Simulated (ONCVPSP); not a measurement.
## Transferability test, ONCV potential for mendelevium

- Element: mendelevium
- Generator: ONCVPSP 4.0.1
- Type: optimised norm-conserving Vanderbilt (ONCV)
- Functional: PBE
- Relativity: fully relativistic
- Frozen core: [Xe] 4f14 5d10
- Valence charge: 23
- Reference configuration: 5f13 6s2 6p6 7s2
- Partial waves: 6s+7s: rc 1.70 bohr, ncon 4, nbas 8, qcut 5.9 1/bohr, 2 projectors; 6p: rc 2.05 bohr, ncon 3, nbas 7, qcut 5.6 1/bohr, 2 projectors, debl 1.7 Ha; d scattering state at 0.16 Ha: rc 1.80 bohr, ncon 5, nbas 10, qcut 5.3 1/bohr, 2 projectors, debl 1.5 Ha; 5f: rc 1.15 bohr, ncon 4, nbas 9, qcut 14.7 1/bohr, 1 projector
- Local potential: polynomial inside 0.85 bohr (lpopt 5, dvloc0 1 Ha)
- Core correction: Teter function, fcfact 2, rcfact 1.1

Open shells are filled in proportion to 2j + 1.

In the d channel the program set the typed energies aside and used 0.050, 1.550 Ha (j = l + 1/2; the other j can differ).

Energies are relative to the spin-unpolarised reference configuration 5f13 6s2 6p6 7s2; without spin polarisation the order of configurations can differ from experiment.

| valence configuration | charge | ΔE all-electron (eV) | error AE − PS (meV) |
| --- | --- | --- | --- |
| 5f13 6s2 6p6 7s1 | +1 | 6.836 | +0.8 |
| 5f13 6s2 6p6 7s0 | +2 | 19.639 | +1.8 |
| 5f12 6s2 6p6 7s0 | +3 | 47.226 | +11 |
| 5f13 6s1 6p6 7s2 | +1 | 67.582 | +7.7 |

Note: ghosts flagged at negative energy: s at -593.9 eV, p3/2 at -256.3 eV, d5/2 at -19.1 eV, p1/2 at -161.1 eV, d3/2 at -4.6 eV; no localised positive-energy state flagged. A true bound ghost makes a file unfit for plane-wave use.

Timing: the ONCVPSP run behind this took 10 s of wall time on one thread (processor not recorded).
